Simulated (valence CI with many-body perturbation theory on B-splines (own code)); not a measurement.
# Level structure of Db65+

Calculated by valence CI with perturbative core correlation (CI+MBPT): four valence electrons over a frozen Dirac-Fock core [Kr], radial functions for each j: 9 s, 9 p, 10 d, 8 f, 5 g, 3 h, 1 i, with the one-electron correlation potential Σ1 (screened to all orders), the two-electron term Σ2, the three-electron term Σ3, Breit, model QED; selected single and double excitations, second order for the rest (own B-spline code, finite nucleus).

The last digits are not significant, and no measured levels were compared; by estimate large intervals hold to a few tenths of a per cent, small ones and those within an open d or f shell to about a per cent. The list stops below the first excitations out of the core. Only levels of the ground parity were solved; by the run's estimate the other parity begins above the list, which can be wrong where configurations are misplaced.

Levels 1 to 9 of 9, with energies above the lowest level, (4d3/2^4) J=0. "Leading %" is the weight of the configuration and term that name the level; weights of strongly mixed levels are sums over their largest components and can fall short. In the jj column 3d3/2^4 stands for four electrons in 3d with j = 3/2. Lifetimes count E1, E2, E3, M1 and M2 decay at the calculated energies, and are blank where another channel may lead or the interval is too uncertain; long ones can be off by a factor of two.

```tsv
No.	Configuration	Term	J	E (eV)	Leading %	Lifetime	Leading jj	Second component
1	4d4	3P	0	0.00	62		4d3/2^4 (100 %)	22 % 4d4 5D
2	4d4	5D	1	108.62	52	65.9 ns	4d3/2^3 4d5/2 (100 %)	48 % 4d4 3P
3	4d4	1G	4	116.65	27		4d3/2^3 4d5/2 (100 %)	27 % 4d4 3F
4	4d4	1D	2	119.18	22	27.7 μs	4d3/2^3 4d5/2 (99 %)	22 % 4d4 5D
5	4d4	3F	3	120.95	32		4d3/2^3 4d5/2 (99 %)	20 % 4d4 3G
6	4d4	5D	2	222.38	62	40.9 ns	4d3/2^2 4d5/2^2 (99 %)	15 % 4d4 3P
7	4d4	5D	0	222.95	68	32.0 ns	4d3/2^2 4d5/2^2 (100 %)	25 % 4d4 1S
8	4d4	3H	4	225.20	41	65.7 ns	4d3/2^2 4d5/2^2 (100 %)	30 % 4d4 5D
9	4d4	5D	3	226.20	46	66.0 ns	4d3/2^2 4d5/2^2 (99 %)	25 % 4d4 3G
```

The ionisation energy to 4d3 2D_3/2 of the next ion comes out as 4621.3 eV (NIST: 4620 ± 30 eV (theoretical)). All 9 levels together are meant to be complete up to 227.81 eV.

Run time: the calculation behind this took 1.8 min on one thread of Arm Neoverse V1. The host was shared with other jobs, which can slow a run.
